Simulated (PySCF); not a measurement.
Precursor series Zr CH3-H. All species are isolated molecules in the gas phase. One relaxed conformer stands for each flexible species; it need not be the lowest.

The charge on the central atom (Mulliken) from two functionals at the same geometries (PBE-D3(BJ)/def2-SVP), both in PySCF: PBE-D3(BJ)/def2-TZVP and B3LYP-D3(BJ)/def2-TZVP. B3LYP has the VWN-RPA correlation part, as in Gaussian. 

```
species                                    PBE-D3(BJ)/def2-TZVP (e)  B3LYP-D3(BJ)/def2-TZVP (e)
-----------------------------------------  ------------------------  --------------------------
0 of 4 CH3 replaced by H                                       1.40                        1.51
1 of 4 CH3 replaced by H ([Zr(CH3)3(H)])                       1.17                        1.29
2 of 4 CH3 replaced by H ([Zr(CH3)2(H)2])                      0.95                        1.08
4 of 4 CH3 replaced by H ([Zr(H)4])                            0.67                        0.79
```

Over these rows, drawn at random from the members with no instability flagged (it was tested for open shells, ions and some series alone), PBE minus B3LYP-D3(BJ): mean -0.12 e, from -0.13 e to -0.11 e.
